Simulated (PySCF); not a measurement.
Input for PySCF:
```python
from pyscf import gto, scf

mol = gto.M(
    atom='''
F    -0.57610000   -0.63500000   -1.04370000
C    -0.07440000   -0.00180000    0.00350000
F    -0.57130000    1.22370000    0.02310000
F    -0.47540000   -0.62840000    1.09700000
Cl    1.69720000    0.04150000   -0.08000000
''',
    basis='6-31g',
    spin=2,
    verbose=4,
)

mf = scf.UHF(mol)
mf.kernel()
```

### Question
Estimate the Mulliken (on the basis functions themselves) charges in atom order that PySCF with HF/6-31G returns for this input.

### Answer
F1 -0.39, C2 0.79, F3 -0.39, F4 -0.39, Cl5 0.40

### Question
Predict the number of basis functions from HF/6-31G.

### Answer
49

### Question
Predict the total energy from HF/6-31G.

### Answer
-795.2611 Eh

The charges and the energy belong to the triplet that `spin=2` sets, an excited state of CF3Cl, whose ground state is a closed-shell singlet. Other triplet solutions weren't searched for.
